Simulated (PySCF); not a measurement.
Isomers of C8H8N2, mass 132.069 u with the commonest isotopes. The calculation used PBE0/pcSseg-1 in PySCF (dipole) on a GFN2-xTB geometry, gas phase. One conformer each, none proved a minimum here; rigid rotors.

Question: Order these by rotational constant A, smallest first.
A. `[CH:1]#[C:2][c:3]1[cH:4][n:5][n:6][cH:7][c:8]1[CH2:9][CH3:10]` with C7–C8–C9–C10 95°
B. `[CH:1]#[C:2][c:3]1[cH:4][cH:5][n:6][n:7]1[CH:8]1[CH2:9][CH2:10]1` with N6–N7–C8–C9 35°
C. `CC1=CN2C=CN=C2C=C1`
D. `[CH:1]#[C:2][c:3]1[cH:4][cH:5][n:6][n:7]1[CH2:8][CH:9]=[CH2:10]` with N6–N7–C8–C9 -91°, N7–C8–C9–C10 -125°
E. `C#CC1=CC(C)=C(C)N=N1`

Answer: D (1866 MHz), A (1909 MHz), B (1969 MHz), E (3060 MHz), C (3595 MHz).

Question: Order these by rotational constant C, largest first.
A. `[CH:1]#[C:2][c:3]1[cH:4][n:5][n:6][cH:7][c:8]1[CH2:9][CH3:10]` with C7–C8–C9–C10 95°
B. `c1cc2n(ccn2)cc1C`
C. `C#Cc1cc(c(C)nn1)C`

Answer: B (846.9 MHz), A (828.4 MHz), C (720.3 MHz).

Question: Order these by rotational constant B, smallest first.
A. `c12ccc(cn2ccn1)C`
B. `c1c(C)ccc2c1[nH]nc2`
C. `[CH:1]#[C:2][c:3]1[cH:4][cH:5][n:6][n:7]1[CH2:8][CH:9]=[CH2:10]` with N6–N7–C8–C9 -91°, N7–C8–C9–C10 -125°
D. `[CH:1]#[C:2][c:3]1[cH:4][cH:5][n:6][n:7]1[CH:8]1[CH2:9][CH2:10]1` with N6–N7–C8–C9 35°
E. `[CH:1]#[C:2][c:3]1[cH:4][cH:5][n:6][n:7][c:8]1[CH2:9][CH3:10]` with N7–C8–C9–C10 -98°
F. `C#Cc1cc(C)c(C)nn1`

Answer: F (931.1 MHz), B (1056 MHz), A (1100 MHz), C (1270 MHz), D (1296 MHz), E (1325 MHz).

| SMILES | point group | Ia (u·Å²) | Ib (u·Å²) | Ic (u·Å²) | κ | μa (D) | μb (D) | μc (D) |
| --- | --- | --- | --- | --- | --- | --- | --- | --- |
| Cc1ccc2nccn2c1 | Cs | 140.60 | 459.29 | 596.77 | -0.82 | 2.96 | 2.31 | 0.00 |
| C#Cc1ccnn1C1CC1 | Cs | 256.66 | 389.81 | 606.78 | -0.18 | 0.19 | 1.62 | 0.00 |
| C#Cc1cnncc1CC | C1 | 264.75 | 386.88 | 610.05 | -0.12 | 4.72 | 0.62 | 0.47 |
| C#Cc1ccnnc1CC | C1 | 260.18 | 381.52 | 600.66 | -0.12 | 2.78 | 2.85 | 0.35 |
| C#Cc1cc(C)c(C)nn1 | Cs | 165.15 | 542.75 | 701.64 | -0.82 | 1.93 | 4.26 | 0.00 |
| Cc1ccc2cn[nH]c2c1 | – | 143.08 | 478.56 | 618.52 | -0.82 | 1.98 | 0.90 | 0.01 |
| C#Cc1ccnn1CC=C | C1 | 270.83 | 398.03 | 614.68 | -0.14 | 1.32 | 1.22 | 0.11 |

Cost: 7 timed runs behind this (PBE0/pcSseg-1 NMR shielding; inputs of 18 atoms) needed 29 s to 1.8 min of wall time each (median 61 s), on one thread of various Arm Neoverse and Intel Xeon processors (where recorded). Some hosts were shared with other jobs.
